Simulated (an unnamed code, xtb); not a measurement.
One start, two levels: H7Si3 (intended: SMILES [SiH3][SiH][SiH3]), torsions set: Si1-Si2-Si3-H8 = -60 deg, H4-Si1-Si2-Si3 = 0 deg.

```xyz
10

Si    -0.9785     1.7634    -0.1842
Si    -0.7117    -0.4635     0.3000
Si     1.3133    -1.5359     0.2229
H      0.2116     2.5388    -0.5628
H     -1.5254     2.4258     1.0059
H     -1.9465     1.9689    -1.2708
H     -1.8009    -1.2879    -0.2715
H      2.0328    -1.5626    -1.0519
H      1.1828    -2.9430     0.6274
H      2.2227    -0.9038     1.1849
```
Charge 0, spin multiplicity 2.

With GFN2-xTB in xtb the first stationary point (minimum) lies 0.78 kcal/mol below the start; the intended bonds are there; point group Cs.

### Question
What does B3LYP (VWN5)/def2-TZVP, unrestricted in the unnamed code give from the same start?

### Answer
The same connectivity: the first stationary point (minimum) lies 2.75 kcal/mol below the start; the intended bonds are there; point group Cs.
Distances (Å): Si1–Si2 2.339, Si1–H4 1.483, Si1–H5 1.484, Si1–H6 1.487, Si2–Si3 2.339, Si2–H7 1.489, Si3–H8 1.487, Si3–H9 1.484, Si3–H10 1.483; angles (°): Si2–Si1–H4 109.1, Si2–Si1–H5 109.7, Si2–Si1–H6 112.5, H4–Si1–H5 108.9, H4–Si1–H6 108.4, H5–Si1–H6 108.2, Si1–Si2–Si3 118.7, Si1–Si2–H7 112.3, Si3–Si2–H7 112.4, Si2–Si3–H8 112.5, Si2–Si3–H9 109.7, Si2–Si3–H10 109.1, H8–Si3–H9 108.2, H8–Si3–H10 108.4 (the first ones only). GFN2-xTB: This xTB method has no spin polarisation; the multiplicity only sets the occupations.
B3LYP (VWN5): <S²> = 0.75. Bonds are judged by distance (1.2 times the sum of covalent radii, 1.32 for bridging hydrogen, 1.5 where pieces are held stiffly; atoms across a flat four-ring of two O, N, S or halogen bridges, and doubly bridged s-block atoms, are not joined).
